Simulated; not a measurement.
Consider the cleavage of the Ga–Si bond: `[F][Ga]([SiH3])[Cl]` + `CCO` → `CC[O][Ga]([F])[Cl]` + SiH₄.

Program: an electronic-structure code. Geometries: PBE0-D4/def2-TZVP. ΔE: electronic, gas phase. CBS: MP2 limit from def2 TZ/QZ plus the TZ coupled-cluster correction, frozen cores. This one scheme is used for every species. DFT in def2-TZVPP. For Ga outer-core shells are correlated without core-valence functions, which leaves a few kJ/mol of doubt a bond. Scalar relativity is left out up to krypton. Each species was taken in one conformer, which may not be the lowest.

```
      level  ΔE (kcal/mol)
LDA (SPW92)           -0.6
 r2SCAN0-D4           -3.3
```

(1) What does CCSD(T)/CBS give? (Best estimate.)

Largest T1 diagnostic among the species: 0.013.

Results:

(1) The calculation gave: -4.3 kcal/mol. The listed levels differ from it by 3.7, 1.0 kcal/mol.

The D4 term adds −1.1 kcal/mol with B3LYP and −0.6 kcal/mol with PBE0; it sums over pairs of atoms, weighted by their polarisabilities, and B3LYP, whose exchange is more repulsive, gets the larger term. From BLYP to BHLYP (50 % exact exchange), in def2-TZVPP and without D4, ΔE moves by −2.1 kcal/mol.

B3LYP here is the variant with VWN-RPA as its local correlation; programs differ in this.

CCSD(T)/CBS has its own doubt, a few kJ/mol and more with outer-core shells, so smaller differences from it don't rank the levels.

Wall times of runs on species here (5 to 11 atoms): PBE0-D4/def2-TZVPP single point (4 runs), 0.45 to 2.8 s each on 2 to 4 threads, plus one NVIDIA H100 GPU for one of the runs; PBE0-D4/def2-TZVP vibrational analysis (4 runs), 9 s to 2 min each on 2 to 4 threads, plus one NVIDIA H100 GPU for one of the runs. The processor was AMD EPYC 7R13 (where recorded). Some hosts and some GPUs were shared with other jobs. The program was a development build.
